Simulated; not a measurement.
Input:

Input:
```yaml
crystal:
  periodic: [false, false, false]
  atoms:
    - {symbol: Te, position_ang: [-0.00000000, -0.00000000, -0.55241785]}
    - {symbol: Cl, position_ang: [0.00000000, 0.00000000, 1.68974872]}
basis:
  gaussian:
    orbitals: def2-TZVP
hamiltonian:
  xc: {name: PBE0}
total_charge: 1
relax: {f_tol: 0.003, max_steps: 100}
```

Question: What final total energy does it print?

Answer: -727.73386 Eh (PBE0/def2-TZVP). The basis has 87 functions.

This is an excited singlet: at this geometry the triplet lies 1.00 eV lower at CCSD(T)/CBS(def2-TZVPPD,def2-QZVPPD).
